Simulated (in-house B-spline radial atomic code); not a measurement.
**Ionising Po⁶⁺ with different functionals**

Computed with a radial B-spline atomic code at the basis-set limit: four-component Dirac-Coulomb Hamiltonian, Fermi nucleus of rms radius 5.5628 fm, spin-restricted, spherical fractional occupations for the functionals, and exact exchange of hybrids averaged over the configuration. The ionisation energy is the difference of two self-consistent energies, [Xe] 4f14 5d10 → [Xe] 4f14 5d9, without Breit or QED terms; ε is the level of the shell that loses the electron (mean over j). The electron is taken from both j subshells in proportion to 2j + 1, so the result is a j average, not the step between ground levels.

```tsv
method	rung	ΔSCF (eV)	-ε(5d) (eV)
PBE0	global hybrid	?	?
BHandHLYP	global hybrid	110.31	106.28
B97-1	global hybrid	?	?
wB97X	range-separated hybrid	110.21	106.17
```

**Question.** What does B97-1 give?

**Answer.** ΔSCF 110.42 eV, and -ε(5d) = 103.34 eV.

**Question.** What does PBE0 give?

**Answer.** ΔSCF 110.47 eV, and -ε(5d) = 103.82 eV.

**Question.** Among the functionals, which spreads more, the ΔSCF values or the orbital energies?

**Answer.** The orbital energies: ΔSCF values span about 0.26 eV and the orbital energies 2.94 eV; here energy differences depend much less on the functional than eigenvalues do.

**Question.** How do they compare with the NIST value?

**Answer.** NIST lists 108 eV ± 2 (tabulated theory, ground level to ground level). Errors run from +2.21 to +2.47 eV; all lie within about twice that uncertainty, so the table can't rank the methods.

Run times: 4 timed runs behind this took 2.1 to 7.9 s of wall time each, on one thread (processor not recorded).
